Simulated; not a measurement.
The bohrium ion Bh3+, configuration [Rn] 5f14 6d3.75 7p0.25 (fractional occupations, a model configuration). Method: scalar-relativistic Kohn-Sham, SCAN, spin-unpolarised, spherical densities, finite nucleus; meta-GGA in the generalised Kohn-Sham scheme; Fermi nuclear charge, rms radius 5.97 fm (estimated from 0.836 A^(1/3) + 0.57 fm); computed with a radial shooting solver on a logarithmic mesh with Libxc functionals.

Unscreened Slater integrals over Kohn-Sham orbitals (eV).

integral,value
"F0(7p,7p)",7.5961
"F2(7p,7p)",4.1994
"F0(7p,6d)",8.9822
"F2(7p,6d)",3.5247
"G1(7p,6d)",1.7773
"G3(7p,6d)",1.4425
"F0(7p,5f)",9.8556
"F2(7p,5f)",1.6585
"G2(7p,5f)",0.43232
"G4(7p,5f)",0.39051
"F0(7p,6p)",9.4457
"F2(7p,6p)",2.5943
"G0(7p,6p)",0.46349
"G2(7p,6p)",0.66083
"F0(6d,6d)",13.098
"F2(6d,6d)",7.0720
"F4(6d,6d)",4.7539
"F0(6d,5f)",16.248
"F2(6d,5f)",4.9084
"F4(6d,5f)",2.4682
"G1(6d,5f)",1.9228
"G3(6d,5f)",1.6387
"G5(6d,5f)",1.2955
"F0(6d,6p)",14.983
"F2(6d,6p)",7.3931
"G1(6d,6p)",8.2764
"G3(6d,6p)",5.2226
"F0(5f,5f)",29.767
"F2(5f,5f)",15.037
"F4(5f,5f)",9.9552
"F6(5f,5f)",7.3679
"F0(5f,6p)",21.537
"F2(5f,6p)",8.8405
"G2(5f,6p)",4.7038
"G4(5f,6p)",3.6440
"F0(6p,6p)",18.463
"F2(6p,6p)",10.166

Derived for the open shells (J is the average intra-shell exchange parameter used in DFT+U). 6d: Racah B = F2/49 - 5 F4/441 = 0.09043 eV, C = 35 F4/441 = 0.3773 eV, C/B = 4.17, F4/F2 = 0.672, J = (F2 + F4)/14 = 0.8447 eV. 7p: J = F2/5 = 0.8399 eV.

The run behind this needed 0.21 s of wall time on one thread (processor not recorded).
